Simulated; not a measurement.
A set of 12 reactions (ligand exchange), with CCSD(T)/CBS values in kJ/mol:

| reaction | ΔE |
| --- | --- |
| `C#C[SiH2]B(C)F` + H–F → `CB(F)F` + `C#C[SiH3]` | -181.5 |
| `[BH2][GeH2][O][SiH2]F` + H–F → `[BH2][GeH2][F]` + `O[SiH2]F` | -14.4 |
| `FC[BH][SnH3]` + NH₃ → `N[BH][SnH3]` + `CF` | -141.1 |
| `N#CB(N)O` + `NCF` → `NB(O)NCF` + `C#N` | -18.2 |
| `FC(F)[SiH2][SiH3]` + `C[SiH](N)[AlH2]` → `C[SiH]([AlH2])N[SiH3]` + `FC(F)[SiH3]` | -70.8 |
| `O[SiH2]S[SiH2][SiH3]` + `OBF` → `O[SiH2]OBF` + `[SiH3][SiH2]S` | -31.2 |
| `OB(O)[TeH]` + `[SiH3][TeH]` → `OB(O)[Te][SiH3]` + H₂Te | -7.8 |
| `OCBO[SiH3]` + H₂S → `[SiH3]OBS` + CH₃OH | -74.3 |
| `CS[Si]Cl` + H₂S → `CS[Si]S` + HCl | 24.8 |
| `Cl[SiH](Cl)[GeH3]` + `BN` → `B[NH][GeH3]` + `Cl[SiH2]Cl` | 16.2 |
| `[OH][AlH][Zn][F]` + `O[SiH3]` → `[F][Zn][O][SiH3]` + `[OH][AlH2]` | 0.2 |
| `C[SiH2]C#N` + `BN[SiH3]` → `BN([SiH3])[SiH2]C` + `C#N` | -3.0 |

Program: an electronic-structure code. Geometries: PBE0-D4/def2-TZVP. ΔE: electronic, gas phase. CBS: MP2 limit from def2 TZ/QZ plus the TZ coupled-cluster correction, frozen cores. Small cases extrapolate CCSD(T) itself. Functionals use def2-TZVPP. B3LYP here is the variant with VWN-RPA as its local correlation; programs differ in this. Elements past krypton have def2 core potentials. For Ge, Sn, Te outer-core shells are correlated without core-valence functions, which leaves a few kJ/mol of doubt a bond. Scalar relativity is left out up to krypton. Each species was taken in one conformer, which may not be the lowest. Close contacts that the SMILES don't draw, and that count in the energies: H···Al 2.00 Å in `C[SiH]([AlH2])N[SiH3]`.

Problem. Give the mean, mean absolute and largest difference (level minus CCSD(T)/CBS, kJ/mol) for: B3LYP-D4, ωB97X-V, ωB97M-V, B2PLYP, PBE0, B3LYP, MP2/def2-TZVPP, SCS-MP2/def2-TZVPP, CCSD/def2-TZVPP, CCSD(T)/def2-TZVPP, HF/def2-QZVPP, MP2/def2-QZVPP, HF/CBS(def2), CCSD/CBS(def2). (An estimate is asked.)

Solution. The calculation gave: 
```tsv
level	mean	mean absolute	largest
B3LYP-D4	1.0	4.6	12.4
ωB97X-V	0.2	3.2	-10.7
ωB97M-V	0.0	4.0	10.8
B2PLYP	-1.2	5.6	-13.6
PBE0	4.7	7.7	21.1
B3LYP	1.3	9.3	-17.2
MP2/def2-TZVPP	-3.6	4.1	-8.9
SCS-MP2/def2-TZVPP	-4.4	5.3	-12.5
CCSD/def2-TZVPP	-2.1	3.3	-9.5
CCSD(T)/def2-TZVPP	-1.7	2.1	-5.6
HF/def2-QZVPP	-6.4	12.8	-36.6
MP2/def2-QZVPP	-2.9	3.7	-9.1
HF/CBS(def2)	-6.6	12.8	-36.7
CCSD/CBS(def2)	-0.3	1.9	-5.2
```

The largest T1 diagnostic in the set is 0.017, for `[F][Zn][O][SiH3]` (customary mark 0.02).

CCSD(T)/CBS is a level of theory with its own doubt, and the functionals carry their triple-zeta basis error, so these figures describe this set and don't rank the functionals.

Wall-clock times of runs on species here (2 to 15 atoms): PBE0-D4/def2-TZVPP single point (45 runs), 0.15 to 6.5 s each on 2 to 4 threads, plus one NVIDIA H100 GPU for 2 of the runs; wB97X-V/def2-TZVPP single point (45 runs), 0.4 to 15 s each on 2 to 4 threads, plus one NVIDIA H100 GPU for 2 of the runs; PBE0-D4/def2-TZVP relaxation (45 runs), 0.6 to 94 s each on 2 to 4 threads, plus one NVIDIA H100 GPU for 2 of the runs; PBE0-D4/def2-TZVP vibrational analysis (36 runs), 1.2 s to 2.6 min each on 2 to 4 threads, plus one NVIDIA H100 GPU for one of the runs. They ran on various AMD EPYC, Arm Neoverse and Intel Xeon processors (where recorded). Some hosts and some GPUs were shared, so the times are rough. The program was a development build.
